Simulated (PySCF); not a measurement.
## How methods differ on the excitation energy of Po²⁺

Po²⁺ [Xe] 4f14 5d10 6s2 6p2 (3P) → Po²⁺ [Xe] 4f14 5d10 6s1 6p3 (5S), as a difference of total energies. All numbers are calculated (PySCF 2.14, the spin-free X2C one-electron Hamiltonian (Gaussian nucleus), in aug-cc-pVQZ-DK3). Correlated levels: valence: [Xe] 4f14 5d10 frozen. The calculations carry no spin-orbit coupling.

| method | excitation energy (eV) |
| --- | --- |
| UHF | 7.869 |
| MP2 (valence) | 8.617 |
| SCS-MP2 (valence) | 8.947 |
| CCSD (valence) | 8.750 |
| CCSD(T) (valence) | 8.770 |

Problem. How much does correlation contribute at CCSD(T) (valence)?

Solution. 8.770 − (7.869) = 0.901 eV, measured against UHF.

Spin-orbit coupling is strong in these open shells (close to jj coupling). The scalar numbers leave it out and a first-order estimate fails, so it can dominate the gap to the real levels.
